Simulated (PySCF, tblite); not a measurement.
Isomers of C5H13O2P. Computed with GFN2-xTB (tblite): harmonic, unscaled wavenumbers at the GFN2-xTB geometry, gas phase. Errors from tens to a few hundred cm⁻¹ against measured bands are possible. Modes of hydrogen on phosphorus can be 10 to 20 % off. One conformer each.

Electronic energies: PBE0/pcSseg-1 single points on the GFN2-xTB geometries (PySCF, gas phase).

```csv
SMILES,"electronic energy, lowest = 0 (kcal/mol)"
CC[P@H](=O)CCCO,31.6
CC(C)(C)[P@@](C)(=O)O,0.0
CC[P@](C)(=O)COC,34.5
CCC[P@@](C)(=O)CO,26.3
```

Task: How do GFN2-xTB zero-point energies change the relative energies?

Result: 
```
               SMILES  ZPE (kcal/mol)  of it from modes above 1550 cm⁻¹  electronic (kcal/mol)  with ZPE, lowest = 0 (kcal/mol)  lowest mode (cm⁻¹)  rings
CC(C)(C)[P@@](C)(=O)O           109.9                              57.0                    0.0                              0.0                  47      0
    CCC[P@@](C)(=O)CO           109.8                              56.2                   26.3                             26.3                  53      0
      CC[P@H](=O)CCCO           110.3                              54.9                   31.6                             32.0                  59      0
     CC[P@](C)(=O)COC           109.1                              55.2                   34.5                             33.7                  40      0
```

The zero-point energies span 1.2 kcal/mol, from `CC[P@](C)(=O)COC` to `CC[P@H](=O)CCCO`. The order is unchanged.

Task: And how do the electronic energies of GFN2-xTB itself compare?

Result: `CC(C)(C)[P@@](C)(=O)O` 0.0; `CCC[P@@](C)(=O)CO` 33.3; `CC[P@H](=O)CCCO` 33.3; `CC[P@](C)(=O)COC` 37.6 kcal/mol, lowest = 0. Against the energies above, taken from the same isomer `CC(C)(C)[P@@](C)(=O)O`, the largest difference is 7.0 kcal/mol.

Task: What do entropy and thermal enthalpy add at 298.15 K and 1 bar (rigid rotor, harmonic oscillator, one conformer each)?

Result: 
```csv
SMILES,point group,symmetry number,S (cal/(mol K)),H − H(0) (kcal/mol),ZPE + H − H(0) − TS (kcal/mol)
CC(C)(C)[P@@](C)(=O)O,C1,1,102.3,7.89,87.3
CCC[P@@](C)(=O)CO,C1,1,105.3,7.82,86.3
CC[P@H](=O)CCCO,C1,1,100.2,7.21,87.7
CC[P@](C)(=O)COC,C1,1,106.4,7.96,85.4
```

Wall time of the runs with 21 atoms in the input, where recorded: PBE0/pcSseg-1 NMR shielding in PySCF (4 runs), 64 s to 1.8 min each. They ran on one thread of Arm Neoverse N1 (where recorded). Each time covers all that its run computed. Some hosts were shared with other jobs.
